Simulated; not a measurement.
Reactions of CH6GaNS (`[NH2][GaH][CH2]S`).

Program: an electronic-structure code. Geometries: PBE0-D4/def2-TZVP. ΔE: electronic, gas phase. CCSD(T)/CBS is the MP2 limit (def2-TZVPP, def2-QZVPP) plus CCSD(T) − MP2 in def2-TZVPP, frozen cores. This one scheme is used for every species, atoms too. For atomizations the MP2-based limit and the directly extrapolated one differ by several kJ/mol either way, and by 10 to 25 for some Ge, Se and Sn compounds, so smaller differences from it don't rank the levels. DFT in def2-TZVPP. Open shells (•) are unrestricted, without spin–orbit coupling. Spin–orbit coupling would lower the free atoms: a little for C, S; clearly for Ga. For Ga, Ge outer-core shells are correlated without core-valence functions, so the limit isn't a true one: a few kJ/mol of doubt a bond, and 10 to 20 or more in all where bonds break to atoms. Scalar relativity is left out up to krypton. One conformer a species, not always the lowest. Close contacts that the SMILES don't draw, and that count in the energies: S···Ga 2.77 Å in `[F][GaH][CH2]S`; S···Ga 2.67 Å in `[CH3][GaH][CH2]S`.

```csv
reaction,CCSD(T)/CBS(def2) (kJ/mol)
`[NH2][GaH][CH2]S` + `C#[C][GeH3]` → `C#[C][GeH2][GaH][NH2]` + CH₃SH,?
`[NH2][GaH][CH2]S` + NH₃ → `[NH2][GaH][NH2]` + CH₃SH,?
`[NH2][GaH][CH2]S` + H–F → `[F][GaH][CH2]S` + NH₃,-45
`[NH2][GaH][CH2]S` + `O[SiH3]` → `[NH2][GaH][O][SiH3]` + CH₃SH,-88
`[NH2][GaH][CH2]S` + H–F → `[NH2][GaH][CH2]F` + H₂S,66
`[NH2][GaH][CH2]S` + `CC(O)F` → `CC(F)[O][GaH][NH2]` + CH₃SH,-72
`[NH2][GaH][CH2]S` → C• + Ga• + 6 H• + N• + S•,3169
`[NH2][GaH][CH2]S` + H₂ → `[CH3][GaH][NH2]` + H₂S,-76
`[NH2][GaH][CH2]S` + CH₄ → `[CH3][GaH][CH2]S` + NH₃,?
`[NH2][GaH][CH2]S` + `C=N` → `C=NCS` + `[NH2][GaH2]`,45
```

(1) Fill in the missing values. (Estimate.)

Largest T1 diagnostic: 0.014, for `[NH2][GaH2]`.

Results:

(1) The calculation gave: `[NH2][GaH][CH2]S` + `C#[C][GeH3]` → `C#[C][GeH2][GaH][NH2]` + CH₃SH: -49.3 kJ/mol; `[NH2][GaH][CH2]S` + NH₃ → `[NH2][GaH][NH2]` + CH₃SH: -45.6 kJ/mol; `[NH2][GaH][CH2]S` + CH₄ → `[CH3][GaH][CH2]S` + NH₃: +57.5 kJ/mol.

Wall-clock times of runs on species here (2 to 13 atoms): PBE0-D4/def2-TZVPP single point (21 runs), 0.05 to 10 s each on 2 to 4 threads, plus one NVIDIA H100 GPU for 2 of the runs; PBE0-D4/def2-TZVP vibrational analysis (19 runs), 0.15 s to 3.9 min each on 2 to 4 threads, plus one NVIDIA H100 GPU for one of the runs. They ran on various AMD EPYC, Arm Neoverse and Intel Xeon processors (where recorded). Some hosts and some GPUs were shared, and the program was a development build.
